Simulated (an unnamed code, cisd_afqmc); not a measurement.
System: H2SO, charge 0, triplet.
wB97X-D3(BJ)/def2-SVP geometry:
```
S
H 1 1.3464
H 1 1.4454 2 93.24
O 3 1.3585 1 137.43 2 53.25
```
Charge 0, spin multiplicity 3.

Total energies in cc-pV(D+d)Z, 14 correlated electrons, 6 frozen orbitals. Radicals and triplets start from unrestricted determinants; spin-orbit coupling is neglected. Cores are frozen in correlated methods. No relativity. AFQMC is phaseless with a CISD trial state; ± is one standard error, without the phaseless bias. Outlying blocks are dropped, and bars are widened where a walk drifts. Over all cases where full CI ran beside it in this data, AFQMC minus full CI had a median of +0.1 mEh and passed +0.4 mEh in a tenth of the cases. The UHF reference of H2OS (saddle point or complex, triplet) is spin-contaminated (<S^2> up to 0.04 over the pure value in the sets run).

| method | program | energy (Eh) | minus AFQMC/CISD (mEh) |
|---|---|---|---|
| HF | unnamed code | -473.45011 | 314.4 ± 0.2 |
| MP2 | unnamed code | -473.71550 | 49.0 ± 0.2 |
| CCSD | unnamed code | -473.75634 | 8.1 ± 0.2 |
| CCSD(T) | unnamed code | -473.76329 | 1.2 ± 0.2 |
| AFQMC/CISD | cisd_afqmc | -473.7645 ± 0.0002 | 0.0 |

The unnamed code is a program for electronic structure.
